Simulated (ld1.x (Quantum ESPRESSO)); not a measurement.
## Debugging a pseudopotential input (radium, ld1.x (Quantum ESPRESSO) 7.5)

Command:

```bash
ld1.x < Ra.in > Ra.out
```

Input:

```
&input
   title='Ra', zed=88., rel=1, dft='PBESOL', iswitch=3,
   config='[Rn] 6d0 7s1.5 7p0.5',
   nld=3, rlderiv=4.55, eminld=-5.0, emaxld=5.0, deld=0.02
 /
 &inputp
   pseudotype=2, tm=.true., lloc=-1, rcloc=2.25,
   nlcc=.true., rcore=2.00,
   file_pseudopw='Ra.UPF', file_wfcaegen='ae.wfc', file_wfcncgen='nc.wfc', file_beta='beta', file_chi='chi'
 /
3
6S  1  0   2.00   0.00  2.35  2.35  0.0
6P  2  1   6.00   0.00  0.30  0.30  0.0
6D  3  2   0.00   0.00  4.20  4.20  0.0
 &test
   configts(1)='6s2 6p6 6d0 7s1.5 7p0.5'
 /
```

This is an input that runs to its end, with one change: radius of 6P set to 0.30 bohr. The unchanged file is no sound one. ld1.x takes every shell without a wave as core, so the model core holds the 7p, 7s electrons as well and exchange and correlation see them twice. This cancels in the reference configuration, but the file is broken for other ones, and its errors say nothing about a proper core correction.

Q: How does the run end?

A: The program runs through. The occupied levels of the test differ from the all-electron ones by at most 2.39085 Ry (unchanged input: 0.01703 Ry). Messages: Warning: convergence not achieved.

```

     Etot =  -49935.925914 Ry,  -24967.962957 Ha, -679412.883795 eV
     Etotps =   -11.091151 Ry,      -5.545575 Ha,    -150.902793 eV

     Ekin =      -4.711948 Ry,      -2.355974 Ha,     -64.109316 eV
     Encl =      -7.047232 Ry,      -3.523616 Ha,     -95.882478 eV
     Ehrt =       0.662457 Ry,       0.331229 Ha,       9.013188 eV
     Ecxc =      -2.028641 Ry,      -1.014321 Ha,     -27.601072 eV
     (Ecc =      -1.204735 Ry,      -0.602368 Ha,     -16.391261 eV)
     Epseu=       2.034214 Ry,       1.017107 Ha,      27.676885 eV

     ---------------------- End of pseudopotential test ----------------------
```

Cost: of two timed runs behind this, the shorter took 3.2 s of wall time and the longer 9.7 s, on one thread (processor not recorded).
